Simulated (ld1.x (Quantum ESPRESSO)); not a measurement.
## Cutoff test, chromium, RRKJ

| Item | Value |
| --- | --- |
| Element | Cr |
| Generator | ld1.x (Quantum ESPRESSO) 7.5 |
| Type | norm-conserving RRKJ (Kleinman–Bylander form) |
| Functional | PBE |
| Relativity | scalar-relativistic |
| Frozen core | [Ne] |
| Valence charge | 14 |
| Reference configuration | 3s2 3p6 3d6 4s0 4p0 |
| Partial waves | 3s (bound): rc 1.55 bohr; 3p (bound): rc 1.45 bohr; 3d (bound): rc 2.05 bohr |
| Local potential | all-electron potential smoothed inside 1.85 bohr (lloc = -1) |
| Core correction | a·sin(br)/r model core inside 1.05 bohr |

The pseudo-atom Hamiltonian at the reference potential is diagonalised in spherical Bessel functions j_l(qr) that vanish at 20 bohr, with q² up to the cutoff. All-electron valence levels (Ry): 3s -5.2753, 4s -0.2613, 3p -3.1833, 4p -0.0624, 3d -0.0979.

How do the lowest levels (Ry) of each channel move with the cutoff, and are there ghosts?

```
cutoff (Ry)     s #1     s #2     s #3     p #1     p #2     d #1    f #1    f #2  Σ f·Δε (mRy)
          8  -4.9925  -0.2359   0.0016  -1.2714  -0.0246   0.0412  0.0978  0.2224       12872.3
         15  -5.2566  -0.2701  -0.0034  -2.3365  -0.0453   0.0404  0.0978  0.2224        5948.0
         25  -5.2667  -0.2753  -0.0041  -2.9803  -0.0569   0.0182  0.0978  0.2224        1931.9
         40  -5.2747  -0.2754  -0.0042  -3.1688  -0.0601  -0.0971  0.0978  0.2224          93.2
         55  -5.2752  -0.2754  -0.0042  -3.1830  -0.0603  -0.0978  0.0978  0.2224           3.1
         80  -5.2753  -0.2754  -0.0042  -3.1833  -0.0603  -0.0979  0.0978  0.2224           0.2
        400  -5.2753  -0.2754  -0.0042  -3.1833  -0.0603  -0.0980  0.0978  0.2224           0.0
```

Result: no extra level below or beside the all-electron valence levels (s, p, d, f tested); 10 mRy is reached at 50 Ry and 1 mRy at 60 Ry.

Timing: the calculation behind this took 1.9 s of wall time on one thread (processor not recorded).
